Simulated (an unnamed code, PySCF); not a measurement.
Gas-phase reaction (SMILES): C[SiH2][Si](N)(N)N + 4 [SiH4] (SiH4) -> C[SiH3] + 3 N[SiH3] + [SiH3][SiH3]; bond separation energy.

Each molecule is optimised on its own at B3LYP-D3(BJ)/def2-TZVP (unnamed code), one conformer each, not searched for the lowest. Correlated levels leave the core frozen unless marked. No spin-orbit coupling. No relativistic terms. CBS(X,Y): correlation extrapolated as X^-3; Hartree-Fock from the larger set. The bracket is a focal-point correction in the basis named. Thermal terms are rigid-rotor harmonic-oscillator values from B3LYP-D3(BJ) frequencies (unnamed code or PySCF) at 298.15 K and 1 atm. 1 Eh = 627.5095 kcal/mol.

| species | E, RI-MP2/CBS(cc-pV(T+d)Z,cc-pV(Q+d)Z)+[CCSD(T)-MP2]/cc-pV(T+d)Z (unnamed code) (Eh) | E, PBE0-D4/def2-TZVPD (unnamed code + dftd4) (Eh) | H - E (Eh) |
|---|---|---|---|
| C[SiH2][Si](N)(N)N | -787.04949 | -787.71364 | 0.14544 |
| C[SiH3] | -330.73641 | -331.05339 | 0.06602 |
| N[SiH3] | -346.80066 | -347.11051 | 0.05540 |
| [SiH3][SiH3] | -581.73935 | -582.34257 | 0.05489 |
| [SiH4] (SiH4) | -291.46100 | -291.75741 | 0.03520 |

Problem. Work out ΔE and ΔH at 298.15 K at the first level, then ΔH at the second.

Solution. 
1. ΔE = [(-330.73641) + 3×(-346.80066) + (-581.73935)] - [(-787.04949) + 4×(-291.46100)] = 0.01575 Eh = 9.9 kcal/mol at RI-MP2/CBS(cc-pV(T+d)Z,cc-pV(Q+d)Z)+[CCSD(T)-MP2]/cc-pV(T+d)Z.
2. The terms H - E add up to 0.00087 Eh, so ΔH = (0.01575 + (0.00087))×627.5095 = 10.4 kcal/mol.
3. At PBE0-D4/def2-TZVPD the same steps give ΔE = 9.9 and ΔH = 10.5 kcal/mol, less than 0.1 kcal/mol from the first level before rounding.
4. These values are not checked against measurement here, since the tables used lack a sound gas-phase enthalpy of formation for at least one species.
